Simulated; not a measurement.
Species: H2GeOCl, charge 0, doublet. H2GeOCl (SMILES [OH][GeH][Cl], doublet).
B3LYP-D3(BJ)/def2-TZVP minimum from the program:
```xyz
5

Ge    -0.0937    -0.5980    -0.0638
O      1.6924    -0.6423    -0.0098
Cl    -0.7134     1.5037     0.0835
H     -0.5245    -1.3279     1.2488
H      2.1123     0.0398    -0.5470
```
Charge 0, spin multiplicity 2.

Property: atomisation energy (electronic, to ground-state atoms), in kcal/mol. UHF or UKS for unpaired electrons; spin-orbit terms are left out. Cores are frozen in correlated methods (noble-gas shells, and filled d and f shells in the p block). No relativity. CBS(X,Y): correlation extrapolated as X^-3, Hartree-Fock from the larger set. A bracket is a step between two methods taken in the basis named. Double hybrids freeze cores in their MP2 part. For partners of very few electrons the exact lower level stands in for a higher one.

CCSD(T)/CBS(def2-TZVPP,def2-QZVPP) + [CCSDT(Q) - CCSD(T)]/def2-SVP gives 348.0 kcal/mol.

Q: What does PBE/def2-TZVPD give here, and how do the other levels compare?

A: PBE gives 351.0 kcal/mol, 3.0 kcal/mol above it. Differences of the others: r2SCAN/def2-TZVPD 1.4; PBE0/def2-TZVPD -7.9; wB97M-V/def2-TZVPD -3.9; B2PLYP/def2-TZVPD -9.3; CCSD(T)/CBS(def2-TZVPP,def2-QZVPP) -0.8 kcal/mol.
